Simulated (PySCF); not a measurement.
C5H5, charge +1, multiplicity 1. Atoms are numbered in the order given.

```xyz
10

C      0.0000     0.0000     1.1581
C      0.0000    -1.1997     0.3503
C      0.0000    -0.7813    -0.9325
C      0.0000     0.7813    -0.9325
C      0.0000     1.1997     0.3503
H      0.0000     0.0000     2.2563
H      0.0000    -2.2204     0.7302
H      0.0000    -1.3915    -1.8394
H      0.0000     1.3915    -1.8394
H      0.0000     2.2204     0.7302
```
Charge +1, spin multiplicity 1.

The structure is a stationary point at PBE0-D3(BJ)/def2-SVP. The spin state was assumed, not searched. The isomer is the one that the SMILES or the coordinates give; other isomers of the formula were not compared.

Computed with PBE0/def2-TZVP (PySCF).

ESP charges are fitted to the potential on shells at 1.4 to 2.0 van der Waals radii. Atomic charges (e):

```json
[
 {"atom": "C1", "IAO": "0.18", "Mulliken": "0.18", "Löwdin": "___", "meta-Löwdin": "0.22", "ESP fit": "0.45"},
 {"atom": "C2", "IAO": "-0.18", "Mulliken": "-0.18", "Löwdin": "___", "meta-Löwdin": "-0.15", "ESP fit": "-0.36"},
 {"atom": "C3", "IAO": "0.03", "Mulliken": "0.03", "Löwdin": "___", "meta-Löwdin": "0.06", "ESP fit": "0.14"},
 {"atom": "C4", "IAO": "0.03", "Mulliken": "0.03", "Löwdin": "___", "meta-Löwdin": "0.06", "ESP fit": "0.14"},
 {"atom": "C5", "IAO": "-0.18", "Mulliken": "-0.18", "Löwdin": "___", "meta-Löwdin": "-0.15", "ESP fit": "-0.36"},
 {"atom": "H6", "IAO": "0.23", "Mulliken": "0.23", "Löwdin": "___", "meta-Löwdin": "0.20", "ESP fit": "0.15"},
 {"atom": "H7", "IAO": "0.22", "Mulliken": "0.22", "Löwdin": "___", "meta-Löwdin": "0.19", "ESP fit": "0.24"},
 {"atom": "H8", "IAO": "0.23", "Mulliken": "0.23", "Löwdin": "___", "meta-Löwdin": "0.19", "ESP fit": "0.18"},
 {"atom": "H9", "IAO": "0.23", "Mulliken": "0.23", "Löwdin": "___", "meta-Löwdin": "0.19", "ESP fit": "0.18"},
 {"atom": "H10", "IAO": "0.22", "Mulliken": "0.22", "Löwdin": "___", "meta-Löwdin": "0.19", "ESP fit": "0.24"}
]
```

Some entries are withheld; supply them. (The exact figures need the calculation; the answer reports its results.)


- C1, Löwdin: 0.19
- C2, Löwdin: -0.11
- C3, Löwdin: 0.07
- C4, Löwdin: 0.07
- C5, Löwdin: -0.11
- H6, Löwdin: 0.18
- H7, Löwdin: 0.17
- H8, Löwdin: 0.17
- H9, Löwdin: 0.17
- H10, Löwdin: 0.17

Computed Mayer and Wiberg (Löwdin basis) orders of the bonds:
```
bond    Mayer  Wiberg
------  -----  ------
C1–C2    1.17    1.33
C2–C3    1.80    1.86
C3–C4    0.91    1.05
C1–C5    1.17    1.33
C4–C5    1.80    1.86
C1–H6    0.92    0.84
C2–H7    0.92    0.83
C3–H8    0.92    0.85
C4–H9    0.92    0.85
C5–H10   0.92    0.83
```
